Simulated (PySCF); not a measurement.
From one molecule to another.

First species: C₅H₆O.
Numbering: `[CH3:1][c:2]1[cH:3][cH:4][cH:5][o:6]1` (hydrogens: H7, H8, H9 on C1; H10 on C3; H11 on C4; H12 on C5)

Second species: C₆H₁₃PSi.
Z-matrix (Å and degrees, GFN2-xTB geometry), rows numbered from 1:
```
C 
C   1  1.3327
C   2  1.4377  1  125.51
P   3  1.6970  2  121.16  1   178.97
Si  3  1.9072  2  122.07  1    -0.83
C   5  1.9042  3  107.86  2  -174.26
C   5  1.9103  3  110.25  2    67.72
C   5  1.9136  3  110.58  2   -54.91
H   1  1.0769  2  121.35  3  -179.76
H   1  1.0748  2  122.04  3     0.28
H   2  1.0871  1  118.41  3   179.99
H   4  1.4139  3   97.50  2     0.15
H   6  1.0858  5  111.14  3   -63.28
H   6  1.0857  5  111.20  3   176.67
H   6  1.0858  5  111.30  3    56.50
H   7  1.0857  5  110.99  3    54.01
H   7  1.0857  5  110.56  3   173.40
H   7  1.0851  5  112.31  3   -66.31
H   8  1.0854  5  110.83  3  -137.06
H   8  1.0855  5  111.81  3   103.22
H   8  1.0857  5  111.46  3   -17.27
```

Levels: PBE0/pcSseg-1 for dipole moment, HOMO energy, LUMO energy and HOMO–LUMO gap; GFN2-xTB for rotational constant A and rotational constant C. Geometries: GFN2-xTB. Each structure is a single optimised conformer of the isolated species, non-relativistic unless stated; the electronic structure was computed with PySCF and density fitting.

The conformers computed, where there is a choice (atom-mapped SMILES and torsion angles):
- `[H]/[P:4]=[C:3](\[CH:2]=[CH2:1])[Si:5]([CH3:6])([CH3:7])[CH3:8]`: C1–C2–C3–P4 179°, C2–C3–Si5–C6 -174°

Problem. Which of the two has the higher dipole moment, and by how much?

Solution. The second: 1.41 D against 0.60 D, a difference of 0.81 D.

Problem. Which has the higher LUMO energy?

Solution. The first: 0.50 eV against -2.20 eV, a difference of 2.70 eV.

Problem. Which has the higher HOMO–LUMO gap?

Solution. The first: 6.81 eV against 4.55 eV, a difference of 2.26 eV.

Problem. Which of the two has the higher rotational constant A, and by how much?

Solution. The first: 8.893 GHz against 1.474 GHz, a difference of 7.419 GHz.

Problem. Which has the higher rotational constant C?

Solution. The first: 2.597 GHz against 0.863 GHz, a difference of 1.734 GHz.

Problem. Which of the two has the higher HOMO energy, and by how much?

Solution. The first: -6.31 eV against -6.75 eV, a difference of 0.44 eV.

On the first: In atomic units the dipole is 0.24 e·bohr (1 au = 2.5417 D).

On the second: In atomic units the dipole is 0.56 e·bohr (1 au = 2.5417 D). A dipole of 1.41 D is allowed in C1, and pure rotational transitions are dipole-allowed.

Time and hardware: of two timed runs behind this (PBE0/pcSseg-1 NMR shielding; inputs of 12 to 21 atoms), the shorter took 11 s of wall time and the longer 51 s, on one thread of Arm Neoverse V1 (where recorded). Some hosts were shared with other jobs.
